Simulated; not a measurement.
Consider the formal exchange of groups at a Ga–C bond: `[OH][GaH][CH]=S` + `COC` → `CO[CH2][GaH][OH]` + `C=S`.

Isolated molecules relaxed with PBE0-D4/def2-TZVP; ΔE leaves out vibrations. CBS: MP2 limit from def2 TZ/QZ plus the TZ coupled-cluster correction, frozen cores. This one scheme is used for every species. DFT in def2-TZVPP. For Ga outer-core shells are correlated without core-valence functions, which leaves a few kJ/mol of doubt a bond. Scalar relativity is left out up to krypton. Each species was taken in one conformer, which may not be the lowest.

`[OH][GaH][CH]=S`:

Cartesian coordinates in Å:
```
O -0.208 0.985 -1.618
Ga -0.425 -0.272 -0.363
C 0.722 0.012 1.216
S 0.701 -1.027 2.449
H -0.751 0.873 -2.400
H -1.427 -1.449 -0.551
H 1.387 0.878 1.267
```

`COC`:

Z-matrix (Å, degrees):
```
C
O 1 1.399
H 1 1.090 2 107.7
H 1 1.100 2 111.6 3 119.4
H 1 1.100 2 111.6 3 -119.4
C 2 1.399 1 112.1 3 -180.0
H 6 1.100 2 111.6 1 60.6
H 6 1.090 2 107.7 1 -179.9
H 6 1.100 2 111.6 1 -60.5
```

`CO[CH2][GaH][OH]`:

```xyz
12

C    -1.509   -0.710    1.003
O    -1.560    0.190   -0.062
C    -0.436    0.081   -0.905
Ga    1.259    0.756   -0.112
O     2.681    0.447   -1.162
H    -0.616   -0.547    1.630
H    -2.396   -0.555    1.617
H    -1.492   -1.753    0.653
H    -0.643    0.687   -1.793
H    -0.301   -0.952   -1.260
H     1.508    1.552    1.218
H     3.505    0.804   -0.826
```

`C=S`:

```xyz
4

C    -0.025   -0.015    0.105
S     0.338    0.210   -1.436
H     0.742   -0.135    0.871
H    -1.055   -0.059    0.459
```

```csv
level,ΔE (eV)
PBE,0.21
CCSD(T)/def2-TZVPP,0.24
SCS-MP2/def2-QZVPP,0.27
HF/CBS(def2),0.35
```

Question: What does CCSD(T)/CBS give? (An estimate is asked.)

Answer: the program gave: +0.23 eV. The listed levels differ from it by -0.02, 0.01, 0.04, 0.12 eV.

Largest T1 diagnostic among the species: 0.016.

In def2-TZVPP, CCSD(T) changes the Hartree–Fock value by −0.10 eV (the triples alone add −0.01 eV) and MP2 changes it by −0.08 eV.

CCSD(T)/CBS has its own doubt, a few kJ/mol and more with outer-core shells, so smaller differences from it don't rank the levels.

Wall-clock times of runs on species here (4 to 12 atoms): PBE0-D4/def2-TZVPP single point (4 runs), 0.6 to 3.7 s each on 2 to 4 threads; CCSD(T)/def2-QZVPP single point, 19 s on 2 threads; MP2/def2-QZVPP single point (3 runs), 7 to 31 s each on 2 to 4 threads; PBE0-D4/def2-TZVP relaxation (4 runs), 3.9 to 59 s each on 2 to 4 threads; PBE0-D4/def2-TZVP vibrational analysis (3 runs), 12 to 87 s each on 2 to 4 threads; CCSD(T)/def2-TZVPP single point (4 runs), 1.8 s to 5.6 min each on 2 to 4 threads. They ran on Arm Neoverse V1 or Intel Xeon Platinum 8488C. The hosts were shared, so the times are rough. The program was a development build.
